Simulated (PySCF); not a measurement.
Computed with PBE-D3(BJ)/def2-TZVP // TPSS-D3(BJ)/def2-SVP run with PySCF. Gas-phase values, no solvent. One relaxed conformer stands for a flexible species; it need not be the lowest. 

Reference species: [Ti(CH3)4] (neutral, multiplicity 1).

| Property | Value |
|---|---|
| charge on the central atom (meta-Löwdin) | 1.21 e |
| charge on the central atom (Mulliken) | 1.18 e |
| HOMO–LUMO gap | 3.45 eV |
| mean distance from the central atom to its bonded neighbours | 2.079 Å |

After one change: the charge on the central atom (meta-Löwdin) falls by 0.03 e; the charge on the central atom (Mulliken) rises by 0.04 e; the HOMO–LUMO gap drops by 0.19 eV; the mean distance from the central atom to its bonded neighbours drops by 0.044 Å.

Q: Name the change that produced these shifts. The new species is one of these.
A. [Ti(NH2)4]
B. [Ti(NH2)(CH3)3]
C. [Ti(NH2)3(CH3)]

A: B, [Ti(NH2)(CH3)3]
